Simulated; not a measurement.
Consider the formal exchange of groups at a Ge–C bond: `OC#[C][GeH3]` + `C[SiH](F)F` → `F[SiH](F)[CH2][GeH3]` + `C#CO`.

Calculated with an electronic-structure code (gas phase, PBE0-D4/def2-TZVP geometries, no zero-point term in ΔE). CBS: MP2 limit from def2 TZ/QZ plus the TZ coupled-cluster correction, frozen cores. This one scheme is used for every species. Functionals use def2-TZVPP. For Ge outer-core shells are correlated without core-valence functions, which leaves a few kJ/mol of doubt a bond. Scalar relativity is left out up to krypton. Each species was taken in one conformer, which may not be the lowest.

| species | PBE0-D4 energy (Eh) |
| --- | --- |
| `OC#[C][GeH3]` | -2230.38327 |
| `C[SiH](F)F` | -529.59738 |
| `F[SiH](F)[CH2][GeH3]` | -2607.53650 |
| `C#CO` | -152.43145 |

Q: Work out ΔE.

A: ΔE = (-2607.53650) + (-152.43145) − (-2230.38327) − (-529.59738) = 0.01270 Eh = +0.35 eV. CCSD(T)/CBS gives +0.32 eV.

Largest T1 diagnostic among the species: 0.013.

The D4 term adds −0.05 eV with B3LYP and −0.03 eV with PBE0; it sums over pairs of atoms, weighted by their polarisabilities, and B3LYP, whose exchange is more repulsive, gets the larger term. In def2-TZVPP, CCSD(T) changes the Hartree–Fock value by −0.09 eV (the triples alone add −0.00 eV) and MP2 changes it by −0.07 eV.

B3LYP here is the variant with VWN-RPA as its local correlation; programs differ in this.

Wall times of runs on species here (5 to 11 atoms): PBE0-D4/def2-TZVPP single point (4 runs), 0.45 to 6.5 s each; PBE0-D4/def2-TZVP vibrational analysis (3 runs), 10 s to 2.1 min each. They ran on 2 to 4 threads of AMD EPYC 7R13 or Arm Neoverse V2. The hosts were shared, and the program was a development build.
